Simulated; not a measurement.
Removal energies from the hassium ion Hs7+, [Rn] 5f14 6d1, by Delta-SCF beside the eigenvalue of the level emptied. Calculated with a radial shooting solver on a logarithmic mesh with Libxc functionals: scalar-relativistic Kohn-Sham, PBEsol, spin-polarised, spherical densities, finite nucleus; Fermi nuclear charge, rms radius of each element as measured or else 0.836 A^(1/3) + 0.57 fm. Open shells are filled with parallel spins first.

removed from              final configuration  Delta-SCF (eV)  -eigenvalue (eV)
6d                                  [Rn] 5f14          90.645            83.918
6p                          [Hg] 5f14 6p5 6d1          140.64            132.35
5f                              [Rn] 5f13 6d1          142.92            131.37
6s            [Xe] 4f14 5d10 5f14 6s1 6p6 6d1          201.99            192.36

Cost: 5 timed runs behind this took 0.52 to 0.6 s of wall time each (median 0.55 s), on one thread (processor not recorded).
